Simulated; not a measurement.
N (SMILES [N+]), charge +1, triplet; MP2/cc-pVTZ.

Starting point, a job that works:

Here is a job for the program.
Input:
```yaml
crystal:
  periodic: [false, false, false]
  atoms:
    - {symbol: N, position_ang: [0.00000000, 0.00000000, 0.00000000]}
basis:
  gaussian:
    orbitals: cc-pVTZ
total_charge: 1
magnetization: {spin_polarized: true, initial_magnetization: 2}
correlation: {method: mp2}
```

It converges to -53.96168 Eh.

Edit:
```diff
 crystal:
-  periodic: [false, false, false]
   atoms:
```

Problem. Predict the outcome of the edited job.

Solution. periodic was left out. The program stops before any SCF cycle: `Error: YAML parse error: error: line 2 column 3: crystal: missing field 'lattice' (a structure is typed as 'lattice' and 'atoms', a molecule's as 'atoms' in Å alone, or read from a run's directory, 'checkpoint')`.

Edit:
```diff
 correlation: {method: mp2}
+kpoints:
+  mp_grid: {grid: [1, 1, 1]}
```

Problem. What happens when this is run?

Solution. A plane-wave key was typed in a Gaussian-basis run. The program stops before any SCF cycle: `Error: invalid value for 'basis.gaussian': such a run doesn't read kpoints; remove what it names`.
